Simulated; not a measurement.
Abstraction of H: C2H6OSi + GeH3 → C2H5OSi + GeH4

Gas-phase species: C2H6OSi `C=C[SiH2]O`, singlet; GeH3 `[GeH3]`, doublet; C2H5OSi `C=C[SiH2][O]`, doublet; GeH4 (germane) `[GeH4]`, singlet. A radical takes H: the energy is the difference in strength between the O–H bond broken and the Ge–H bond made.

Shapes, held fixed at every level: PBE0-D4/def2-TZVP. Flexible molecules stand in one conformer, not always the lowest. Programs: an electronic-structure code. The zero-point and thermal change to 298 K, harmonic and unscaled (PBE0-D4/def2-TZVP), is -8.3 kJ/mol.

Estimate ΔH(298 K) of this reaction.

The highest level, CCSD(T)/def2-TZVPP, gives ΔH(298 K) = +132.4 kJ/mol; the levels span +114.1 to +155.7. The column of differences is taken from that level and isn't an error. No measured value is set beside it here. Open shells run unrestricted. Relativity is left out for Ge. Outer-core shells of Ge are correlated, in sets that cover them unevenly.

```
              level                    kind  ΔH(298 K) (kJ/mol)  less CCSD(T)/def2-TZVPP
       MP2/def2-SVP     perturbation theory              +155.7                    +23.3
   SPW92/def2-TZVPP                     LDA              +145.0                    +12.6
B3LYP-D4/def2-TZVPP           global hybrid              +122.3                    -10.1
BHLYP-D4/def2-TZVPP           global hybrid              +114.1                    -18.3
 PBE0-D4/def2-TZVPP           global hybrid              +129.2                     -3.2
 wB97X-V/def2-TZVPP  range-separated hybrid              +121.8                    -10.6
      CCSD/def2-SVP   coupled cluster or CI              +124.2                     -8.2
 CCSD(T)/def2-TZVPP   coupled cluster or CI              +132.4                      0.0
```

Time and hardware: 32 timed runs behind this (inputs of 4 to 10 atoms) needed 0.4 s to 4 min of wall time each (median 4.2 s), on 2 to 4 threads of Arm Neoverse V1 (where recorded). For example: PBE0-D4/def2-TZVPP single point (4 runs), 0.7 to 8.5 s each; CCSD(T)/def2-SVP single point (4 runs), 0.55 to 8.5 s each; wB97X-V/def2-TZVPP single point (4 runs), 1.9 to 25 s each; CCSD(T)/def2-TZVPP single point (4 runs), 2.8 s to 3.3 min each. The times give a sense of scale, and aren't a controlled comparison. Some hosts were shared with other jobs. The program was a development build.
